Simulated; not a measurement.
Sg7+, 99 electrons, occupied as [Rn] 5f13.

Calculated with a radial shooting solver on a logarithmic mesh with Libxc functionals: scalar-relativistic Kohn-Sham, exchange-only LDA, spin-polarised, spherical densities, point nucleus; open shells are filled with parallel spins first (spin-orbit coupling, left out, can overturn this in heavy ions).

Energy parts (hartree):
total: -40492.4323
kinetic: 51845.9495
electron-nucleus: -106082.1647
Hartree: 14325.2416
exchange: -581.4587

Orbitals (lengths in bohr, moments of r in powers of bohr; r(max) is where P^2 peaks):
orbital,occ.,eigenvalue (hartree),<1/r>,<r>,r(max)
1s up,1,-6118.889,165.6,0.01082,0.006031
1s down,1,-6118.889,165.6,0.01082,0.006031
2s up,1,-1215.663,39.00,0.04542,0.03798
2s down,1,-1215.662,39.00,0.04542,0.03798
2p up,3,-943.8950,29.08,0.04467,0.03434
2p down,3,-943.8944,29.08,0.04467,0.03434
3s up,1,-322.8337,14.04,0.1181,0.1091
3s down,1,-322.8259,14.04,0.1181,0.1091
3p up,3,-249.8073,11.34,0.1263,0.1162
3p down,3,-249.7989,11.34,0.1263,0.1162
3d up,5,-201.0615,10.31,0.1160,0.09577
3d down,5,-201.0545,10.31,0.1160,0.09577
4s up,1,-91.48508,6.145,0.2525,0.2418
4s down,1,-91.47924,6.145,0.2525,0.2418
4p up,3,-67.84169,5.112,0.2798,0.2669
4p down,3,-67.83626,5.112,0.2798,0.2669
4d up,5,-49.27943,4.594,0.2888,0.2693
4d down,5,-49.27340,4.594,0.2888,0.2693
4f up,7,-31.24377,4.249,0.2763,0.2281
4f down,7,-31.23554,4.249,0.2762,0.2281
5s up,1,-24.77779,2.885,0.5040,0.4859
5s down,1,-24.75511,2.887,0.5039,0.4858
5p up,3,-17.02862,2.396,0.5785,0.5513
5p down,3,-17.00124,2.396,0.5784,0.5512
5d up,5,-10.44690,2.032,0.6592,0.6098
5d down,5,-10.41746,2.032,0.6592,0.6096
5f up,7,-4.38702,1.561,0.8329,0.6988
5f down,6,-4.35898,1.560,0.8340,0.6987
6s up,1,-6.58478,1.280,1.054,0.9863
6s down,1,-6.56240,1.278,1.055,0.9868
6p up,3,-4.57605,1.013,1.287,1.187
6p down,3,-4.56050,1.011,1.289,1.188

The highest occupied level is 5f down at -118.61 eV. Summed over all electrons, <r^2> = 35.05 bohr^2, which gives a Langevin (diamagnetic) susceptibility term of -27.8 x 10^-6 cm^3/mol. Spin moment in Bohr magnetons: 1.

Time and hardware: the calculation behind this took 0.38 s of wall time on one thread (processor not recorded).
